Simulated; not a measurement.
All-electron atom: Tc13+ in [Ar] 3d10 4s2.

All-electron calculation, Dirac Kohn-Sham, PBE, spin-unpolarised, spherical densities, finite nucleus; Fermi nuclear charge, rms radius 4.4112 fm. Program: a radial shooting solver on a logarithmic mesh with Libxc functionals.

Energy parts (hartree):
| part | energy |
|---|---|
| total | -4229.51331 |
| kinetic | 4395.52586 |
| electron-nucleus | -9908.16861 |
| Hartree | 1402.83691 |
| exchange-correlation | -119.70746 |

Orbitals (lengths in bohr, moments of r in powers of bohr; r(max) is where P^2 peaks):
orbital	occ.	eigenvalue (hartree)	r(max)	small-component weight
1s1/2	2	-776.9470	0.02228	2.46e-02
2s1/2	2	-119.5470	0.1262	5.08e-03
2p1/2	2	-111.0737	0.09809	5.09e-03
2p3/2	4	-106.7193	0.1020	4.91e-03
3s1/2	2	-28.86652	0.3711	1.39e-03
3p1/2	2	-25.60272	0.3577	1.34e-03
3p3/2	4	-24.86057	0.3670	1.29e-03
3d3/2	4	-19.10055	0.3071	1.19e-03
3d5/2	6	-18.95568	0.3098	1.17e-03
4s1/2	2	-11.18170	0.8850	4.41e-04

The highest occupied level is 4s1/2 at -304.27 eV. Summed over all electrons, <r^2> = 5.521 bohr^2, which gives a Langevin (diamagnetic) susceptibility term of -4.37 x 10^-6 cm^3/mol.

Timing: the calculation behind this took 0.07 s (wall time) on one thread (processor not recorded).
